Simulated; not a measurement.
```xyz
11

O    -0.0878    1.4272   -2.0939
C    -0.5734    0.6801   -1.0921
C     0.1795    0.1715   -0.1080
O     1.5286    0.4890   -0.1430
Si   -0.5387   -0.7864    1.2858
Cl    0.6145   -2.4930    1.5038
H     0.8688    1.4929   -1.9649
H    -1.6440    0.5298   -1.1393
H     2.0376   -0.2560    0.1911
H    -1.9357   -1.1586    0.9664
H    -0.4494   -0.0965    2.5940
```

Charge 0, multiplicity 1.

Q: List the ωB97M-V/def2-TZVPP orbital energies in eV. (An estimate is asked.)

A: The calculation gave: Occupied: -2771.97, -1808.03, -527.16, -527.10, -283.37, -282.66, -262.38, -199.84, -199.73, -199.72, -149.03, -103.19, -103.12, -103.10, -33.04, -32.19, -25.91, -24.00, -20.33, -18.72, -17.66, -15.99, -15.68, -14.59, -13.58, -13.41, -13.20, -13.09, -12.30, -11.32, -11.19, -8.83. Lowest empty: 1.61, 2.03, 2.68, 2.87, 3.26, 3.71, 3.81, 4.13.

Wall time of a run on this molecule (11 atoms): wB97M-V/def2-TZVPP single point, 15 s. It ran on 4 threads of Arm Neoverse V1. The host was shared with other jobs. The program was a development build.
